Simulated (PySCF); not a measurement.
Numbering as in the mapped SMILES `[F:1][c:2]1[cH:3][cH:4][cH:5][cH:6][c:7]1[Cl:8]`. Hydrogens are named by the atom that carries them.

One computed conformer, non-relativistic, no solvent model. GIAO PBE0/pcSseg-1 shieldings; structure optimised with GFN2-xTB; PySCF 2.14.0 with density-fitted response routines.

Referencing at the same level of theory: TMS for ¹³C (σref 186.93).

Q: Do the ¹³C shifts follow the atomic charges (in e)? Tabulate both.

A: 
```json
{"atoms": "C2", "hybridisation": "sp2", "δ (ppm)": "168.8", "σ para (ppm)": "-229", "Hirshfeld": "+0.08", "IAO": "+0.29", "Mulliken": "+0.47", "ESP-fitted": "+0.56"}
{"atoms": "C6", "hybridisation": "sp2", "δ (ppm)": "137.5", "σ para (ppm)": "-201", "Hirshfeld": "-0.05", "IAO": "-0.15", "Mulliken": "+0.05", "ESP-fitted": "+0.07"}
{"atoms": "C4", "hybridisation": "sp2", "δ (ppm)": "133.4", "σ para (ppm)": "-200", "Hirshfeld": "-0.04", "IAO": "-0.14", "Mulliken": "-0.06", "ESP-fitted": "-0.00"}
{"atoms": "C7", "hybridisation": "sp2", "δ (ppm)": "133.2", "σ para (ppm)": "-203", "Hirshfeld": "-0.00", "IAO": "-0.05", "Mulliken": "-0.35", "ESP-fitted": "-0.29"}
{"atoms": "C5", "hybridisation": "sp2", "δ (ppm)": "129.6", "σ para (ppm)": "-196", "Hirshfeld": "-0.05", "IAO": "-0.16", "Mulliken": "-0.08", "ESP-fitted": "-0.31"}
{"atoms": "C3", "hybridisation": "sp2", "δ (ppm)": "122.8", "σ para (ppm)": "-193", "Hirshfeld": "-0.06", "IAO": "-0.19", "Mulliken": "-0.15", "ESP-fitted": "-0.43"}
```

Correlation coefficients of δ with charge over these carbons: Hirshfeld +0.92, IAO +0.96, Mulliken +0.87, ESP-fitted +0.95; with the paramagnetic shielding -0.99. With so few points these coefficients are fragile. Charge is one influence among several: hybridisation and low-lying excitations act through the paramagnetic term.

Carbons that carry Cl, above all several Cl atoms, come out too deshielded, partly because spin–orbit coupling is missing. Shifts are as computed. Against solution values, carbons near 30 ppm lie about +3 ppm off and those near 130 ppm about +5 ppm. Of 246 compounds with measured shifts, 49 miss one by over three times the rms of a fit or turn the order of signals round; such compounds aren't used in these exercises.

Cost: the PBE0/pcSseg-1 NMR shielding run behind this (12 atoms in its input) took 21 s of wall time on one thread of Intel Xeon at 2.3 GHz, with a peak memory of 0.98 GiB. The host was shared, so the time is rough.
